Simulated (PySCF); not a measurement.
**Electronic structure of Rn(2+) (radon, charge +2) at the TPSS level**

Configuration: [Xe] 4f14 5d10 6s1 6p4 7s1, high-spin 5P determinant (an excited configuration). Computed with PySCF 2.14 in aug-cc-pwCVDZ-PP with ECP60MDF, with scalar relativity through the core potential.

- Total energy: -286.3945 hartree
- One-electron energy: -476.2296 hartree
- Hartree (Coulomb) energy: 209.6146 hartree
- Exchange-correlation energy: -19.7794 hartree
- ⟨S²⟩: 6.0015
- ⟨L²⟩: 3.626
- Sum of ⟨r⟩: 32.06 bohr
- Sum of ⟨r²⟩: 60.94 bohr²
- Traceless quadrupole moment −½Σ⟨3z² − r²⟩ along its main axis: 1.87 e·bohr²

| shell | electrons | mean orbital energy (eV) | spread (eV) | rms radius, mean of both spins (bohr) |
| --- | --- | --- | --- | --- |
| 5s α | 1 | -225.09 | 0 | 0.825 |
| 5s β | 1 | -224.59 | 0 | 0.825 |
| 5p α | 3 | -154.66 | 0.831 | 0.929 |
| 5p β | 3 | -154.23 | 0.676 | 0.929 |
| 5d α | 5 | -71.469 | 0.936 | 1.14 |
| 5d β | 5 | -70.640 | 0.671 | 1.14 |
| 6s α | 1 | -45.614 | 0 | 1.88 |
| 6p α | 3 | -29.450 | 1.050 | 2.31 |
| 6p β | 1 | -26.913 | 0 | 2.31 |
| 7s α | 1 | -13.732 | 0 | 4.06 |

⟨L²⟩ = 3.63 against 2 for a pure P term, so this real determinant mixes terms. Energies and moments cover only the electrons outside the core potential. Spin-orbit coupling is strong in this species (close to jj coupling), so the high-spin LS determinant is a model state, not a physical level. The outer electron is Rydberg-like, and this basis confines it to a smaller radius and binds it less than a complete one would. The s, p, d and f populations moved away from the nominal configuration during the SCF.
